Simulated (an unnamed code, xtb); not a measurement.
## Two structures of C3H9AlO2

Structure a is a singlet given by its coordinates and structure b is `CO[CH2][Al]([CH3])[OH]`, a singlet. Both are isolated molecules in the gas phase, relaxed with PBE0-D3(BJ)/def2-SVP; the shapes shown needn't be the lowest conformers.

a (Å):

```yaml
atoms:
  - { symbol: C, position_ang: [1.0832, -2.1923, -2.1316] }
  - { symbol: C, position_ang: [-2.8448, -0.4207, -0.8397] }
  - { symbol: C, position_ang: [0.2981, 0.9159, -0.2691] }
  - { symbol: Al, position_ang: [-0.9051, -0.4836, -0.9133] }
  - { symbol: O, position_ang: [-0.1634, -1.8384, -1.6552] }
  - { symbol: O, position_ang: [-0.0638, -0.0352, 0.8355] }
  - { symbol: H, position_ang: [1.8065, -1.3506, -2.1413] }
  - { symbol: H, position_ang: [1.5360, -3.0007, -1.5249] }
  - { symbol: H, position_ang: [1.0197, -2.5710, -3.1690] }
  - { symbol: H, position_ang: [-3.2647, -0.0800, -1.8006] }
  - { symbol: H, position_ang: [-3.2707, -1.4163, -0.6360] }
  - { symbol: H, position_ang: [-3.2040, 0.2699, -0.0602] }
  - { symbol: H, position_ang: [0.0424, 1.9346, 0.0509] }
  - { symbol: H, position_ang: [1.3751, 0.8446, -0.4814] }
  - { symbol: H, position_ang: [0.7054, -0.4023, 1.2860] }
```

Close contacts (Å): C1–O5 1.38, C2–Al4 1.94, C3–Al4 1.95, C3–O6 1.50, Al4–O5 1.71, Al4–O6 1.99, C1–H7 1.11, C1–H8 1.11, C1–H9 1.11, C2–H10 1.10, C2–H11 1.10, C2–H12 1.10, C3–H13 1.10, C3–H14 1.10, O6–H15 0.96.

b (Å):

```xyz
15

C     0.7842    2.0586   -1.6663
C    -0.3893    0.2293   -2.5158
C    -0.9757   -2.5310   -0.4506
Al   -0.9742   -0.6173   -0.8089
O    -0.2995    1.6403   -2.4245
O    -1.5780    0.4100    0.4210
H     0.7430    1.6667   -0.6250
H     0.7714    3.1574   -1.6190
H     1.7528    1.7389   -2.1033
H     0.5513   -0.2005   -2.9249
H    -1.1537    0.0138   -3.2851
H     0.0401   -2.9571   -0.5094
H    -1.5879   -3.0812   -1.1853
H    -1.3766   -2.7485    0.5516
H    -1.6512    1.3604    0.3115
```

Which of the two would you expect CCSD(T)/def2-SVP + ΔMP2/def2-TZVPP electronic energies to favour?

Not settled: CCSD(T)/def2-SVP + ΔMP2/def2-TZVPP gives E(b) − E(a) = −2.0 kcal/mol, but this leans on the basis-set step: CCSD(T) alone gives +0.1 kcal/mol.

Level by level:

| level | geometry | E(b) − E(a) (kcal/mol) | departure from the last row (kcal/mol) | job, with rough time for the two |
| --- | --- | --- | --- | --- |
| PBE0-D3(BJ)/def2-SVP | PBE0-D3(BJ)/def2-SVP | −1.4 | +0.6 | optimisation, 13 min |
| HF/def2-SVP | PBE0-D3(BJ)/def2-SVP | +0.9 | +2.9 | part of the CCSD(T) run |
| MP2/def2-SVP | PBE0-D3(BJ)/def2-SVP | 0.0 | +2.0 | part of the CCSD(T) run |
| CCSD(T)/def2-SVP | PBE0-D3(BJ)/def2-SVP | +0.1 | +2.1 | single point |
| CCSD(T)/def2-SVP + ΔMP2/def2-TZVPP | PBE0-D3(BJ)/def2-SVP | −2.0 |  | single point, 3 min |

HF/def2-SVP puts the two in the other order. MP2/def2-SVP, CCSD(T)/def2-SVP find them nearly level. The largest departure from CCSD(T)/def2-SVP + ΔMP2/def2-TZVPP is that of HF/def2-SVP, 2.9 kcal/mol. A small imaginary or near-zero mode remains, so no thermal terms are given. Levels run at GFN2-xTB geometries aren't shown. The last row adds to CCSD(T) the change of the MP2 difference between the two basis sets, here −2.1 kcal/mol.

The correlated steps freeze 10 core orbitals. Codes used: unnamed code, xtb 6.7.1; the last row on 2 threads of AMD EPYC (Zen 3) on a shared host.
